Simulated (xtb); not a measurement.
C$_{2}$H$_{5}$S (SMILES [CH2]CS), doublet, at a GFN2-xTB geometry; xtb 6.7.1 with GFN1-xTB.

Input for xtb:
```
$ xtb mol.xyz --gfn 1 --uhf 1 --ohess --json

# file mol.xyz
8

C      1.61539525     0.63943463    -0.03512315
C      0.21878868     0.89346518     0.00021965
S     -0.81137019    -0.79030408     0.02102048
H     -1.99136572    -0.17871072    -0.04841009
H     -0.12927624     1.36835515     0.91318129
H     -0.17336809     1.36397293    -0.89715921
H      2.16151512     0.45934979     0.87196639
H      2.10931445     0.43449933    -0.96648507
```

Task: What does xtb print? Leave out banner, timings and long lists.

Result: 
```
   ID    Z sym.   atoms
    1    6 C      1, 2
    2   16 S      3
    3    1 H      4-8

           -------------------------------------------------
          |                Calculation Setup                |
           -------------------------------------------------

           -------------------------------------------------
          |                 G F N 1 - x T B                 |
           -------------------------------------------------

          ...................................................
          :                      SETUP                      :
          :.................................................:
          :  # basis functions                  28          :
          :  # atomic orbitals                  27          :
          :  # shells                           17          :
          :  # electrons                        19          :
          :  # halogen bonds                     0          :
          :  max. iterations                   250          :
          :  Hamiltonian                  GFN1-xTB          :
          :  restarted?                      false          :
          :  GBSA solvation                  false          :
          :  PC potential                    false          :
          :  electronic temp.          300.0000000     K    :
          :  accuracy                    1.0000000          :
          :  -> integral cutoff          0.2500000E+02      :
          :  -> integral neglect         0.1000000E-07      :
          :  -> SCF convergence          0.1000000E-05 Eh   :
          :  -> wf. convergence          0.2000000E-04 e    :
          :  Broyden damping             0.4000000          :
          :  net charge                          0          :
          :  unpaired electrons                  1          :
          ...................................................

 iter      E             dE          RMSdq      gap      omega  full diag
   1    -10.6244128 -0.106244E+02  0.686E+00    4.36       0.0  T
   2    -10.6337872 -0.937441E-02  0.420E+00    4.33       1.0  T
   3    -10.6340582 -0.270929E-03  0.385E-01    4.21       1.0  T
   4    -10.6345278 -0.469640E-03  0.130E-01    4.30       1.0  T
   5    -10.6345693 -0.414712E-04  0.175E-02    4.28       2.0  T
   6    -10.6345702 -0.910216E-06  0.618E-03    4.28       5.7  T
   7    -10.6345703 -0.999484E-07  0.558E-04    4.28      63.3  T
   8    -10.6345703 -0.178039E-08  0.480E-05    4.28     736.2  T
   9    -10.6345703 -0.322231E-11  0.763E-06    4.28    4635.2  T

   *** convergence criteria satisfied after 9 iterations ***

         :::::::::::::::::::::::::::::::::::::::::::::::::::::
         ::                     SUMMARY                     ::
         :::::::::::::::::::::::::::::::::::::::::::::::::::::
         :: total energy             -10.526508086452 Eh    ::
         :: gradient norm              0.026600281989 Eh/a0 ::
         :: HOMO-LUMO gap              4.281553580713 eV    ::
         ::.................................................::
         :: SCC energy               -10.634570289685 Eh    ::
         :: -> electrostatic           0.005224043482 Eh    ::
         :: repulsion energy           0.110168145659 Eh    ::
         :: dispersion energy         -0.002105942425 Eh    ::
         :: halogen bond corr.         0.000000000000 Eh    ::
         :: add. restraining           0.000000000000 Eh    ::
         :: total charge              -0.000000000000 e     ::
         :::::::::::::::::::::::::::::::::::::::::::::::::::::

      -----------------------------------------------------------
     |                   =====================                   |
     |                        A N C O P T                        |
     |                   =====================                   |
     |               Approximate Normal Coordinate               |
     |                Rational Function Optimizer                |
[...]
 * total energy  :   -10.5265081 Eh     change       -0.3730349E-13 Eh
 * total energy  :   -10.5277738 Eh     change       -0.1265708E-02 Eh
 * total energy  :   -10.5286982 Eh     change       -0.9244476E-03 Eh
 * total energy  :   -10.5288562 Eh     change       -0.1579923E-03 Eh
 * total energy  :   -10.5288799 Eh     change       -0.2362875E-04 Eh
 * total energy  :   -10.5288866 Eh     change       -0.6692698E-05 Eh
 * total energy  :   -10.5288882 Eh     change       -0.1627762E-05 Eh
   *** GEOMETRY OPTIMIZATION CONVERGED AFTER 7 ITERATIONS ***
         :: total energy             -10.528888183974 Eh    ::
[...]
 Raman intensities (Ä⁴*amu⁻¹)
   1:  0.00   2:  0.00   3:  0.00   4:  0.00   5:  0.00   6:  0.00   7:  0.00   8:  0.00
   9:  0.00  10:  0.00  11:  0.00  12:  0.00  13:  0.00  14:  0.00  15:  0.00  16:  0.00
  17:  0.00  18:  0.00  19:  0.00  20:  0.00  21:  0.00  22:  0.00  23:  0.00  24:  0.00
 output can be read by thermo (or use thermo option).
 writing <g98.out> molden fake output.
 recommended (thermochemical) frequency scaling factor: 1.0
           -------------------------------------------------
          |             Thermodynamic Functions             |
           -------------------------------------------------

c1  symmetry found (for desy threshold:  0.10E+00) used in thermo

          ...................................................
          :                      SETUP                      :
          :.................................................:
          :  # frequencies                          17      :
          :  # imaginary freq.                       1      :
          :  linear?                             false      :
          :  only rotor calc.                    false      :
          :  symmetry                               c1      :
          :  rotational number                       1      :
          :  scaling factor                  1.0000000      :
          :  rotor cutoff                   50.0000000 cm⁻¹ :
          :  imag. cutoff                  -20.0000000 cm⁻¹ :
          :.................................................:

    mode    ω/cm⁻¹     T·S(HO)/kcal·mol⁻¹    T·S(FR)/kcal·mol⁻¹   T·S(vib)
   ------------------------------------------------------------------------
       1    218.54    -0.58769 ( 99.73%)    -0.61927 (  0.27%)    -0.58778
       2    253.94    -0.50776 ( 99.85%)    -0.57484 (  0.15%)    -0.50786
   ------------------------------------------------------------------------

   temp. (K)  partition function   enthalpy   heat capacity  entropy
                                   cal/mol     cal/K/mol   cal/K/mol   J/K/mol
 298.15  VIB   2.61                 1008.275      8.193      5.291
         ROT  0.291E+05              888.752      2.981     23.404
         INT  0.759E+05             1897.027     11.173     28.696
         TR   0.462E+27             1481.254      4.968     38.233
         TOT                        3378.2809    16.1416    66.9292   280.0316

       T/K    H(0)-H(T)+PV         H(T)/Eh          T*S/Eh         G(T)/Eh
   ------------------------------------------------------------------------
    298.15    0.538363E-02    0.637452E-01    0.318002E-01    0.319450E-01
   ------------------------------------------------------------------------

         :::::::::::::::::::::::::::::::::::::::::::::::::::::
         ::                  THERMODYNAMIC                  ::
         :::::::::::::::::::::::::::::::::::::::::::::::::::::
         :: total free energy         -10.496943165284 Eh   ::
         ::.................................................::
         :: total energy              -10.528888183974 Eh   ::
         :: zero point energy           0.058361588199 Eh   ::
         :: G(RRHO) w/o ZPVE           -0.026416569510 Eh   ::
         :: G(RRHO) contrib.            0.031945018690 Eh   ::
         :::::::::::::::::::::::::::::::::::::::::::::::::::::
imag cut-off (cm-1) :    5.00
 found            1  significant imaginary frequency
 writing imag mode distorted coords to xtbhess.xyz
 for further optimization.

optimized geometry written to: xtbopt.xyz

           -------------------------------------------------
          | TOTAL ENERGY              -10.528888183974 Eh   |
          | TOTAL ENTHALPY            -10.465142962535 Eh   |
          | TOTAL FREE ENERGY         -10.496943165284 Eh   |
          | GRADIENT NORM               0.000405881883 Eh/α |
          | HOMO-LUMO GAP               4.629455910643 eV   |
           -------------------------------------------------

normal termination of xtb
```
